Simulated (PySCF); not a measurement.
## Spin states and ions at one geometry of Tl(CCH)3

PySCF 2.14.0, RKS PBE, Tl def2-SVP with ECP60, C def2-SVP, H def2-SVP; non-relativistic Hamiltonian with scalar-relativistic core potentials where named; density fitting; no spin-orbit coupling; singlets restricted, open shells unrestricted. The geometry is relaxed for charge 0, singlet, vacuum:

```xyz
10

Tl    0.0000    0.0000   -0.7723
C     2.1318    0.0000   -0.7718
C     3.3613    0.0000   -0.7708
H     4.4443    0.0000   -0.7693
C    -1.0659    1.8462   -0.7718
C    -1.6806    2.9110   -0.7708
H    -2.2221    3.8489   -0.7693
C    -1.0659   -1.8462   -0.7718
C    -1.6807   -2.9110   -0.7708
H    -2.2222   -3.8489   -0.7693
```

Energies count from the relaxed state; an electron taken off or put on is at rest in vacuum. Charges and spins are Mulliken's.

```tsv
state	energy (eV)	spin squared	charge on Tl1 (e)	spin on Tl1 (e)	dipole about the centre of mass (D)
charge 0, singlet, vacuum	0.00	0.00	0.29	0.00	0.00
charge 0, triplet, vacuum	4.03	2.00	0.00	0.64	0.15
charge -1, doublet, vacuum	-0.65	0.75	-0.23	0.74	0.00
```

**Question.** What does the state charge +1, doublet, vacuum give?

**Answer.** energy (eV) 9.23, spin squared 0.75, charge on Tl1 (e) 0.47, spin on Tl1 (e) -0.02, dipole about the centre of mass (D) 0.02.

With an electron taken off (doublet) the charges change, summed by element, by Tl +0.18 e, C +0.60 e, H +0.22 e. The vertical ionisation energy is 9.23 eV, against −ε(HOMO) = 6.81 eV of the relaxed state. The level lies 2.4 eV too high, as is usual for semilocal functionals and global hybrids, which keep a self-interaction error.

With an electron put on (doublet) the charges change, summed by element, by Tl -0.52 e, C -0.27 e, H -0.21 e. The vertical electron affinity is 0.65 eV, against −ε(LUMO) = 2.87 eV of the relaxed state. The basis has no diffuse functions, which an added electron needs. The added electron's level lies above zero.

Open shells may have lower solutions than those found. Hard to converge, so the more doubtful: charge 0, triplet, vacuum; charge +1, doublet, vacuum.

Timing: 5 timed runs behind this (inputs of 10 atoms) needed 6.5 s to 3.3 min of wall time each (median 81 s), on 2 threads of Arm Neoverse V1. The hosts were shared, so the times are rough.
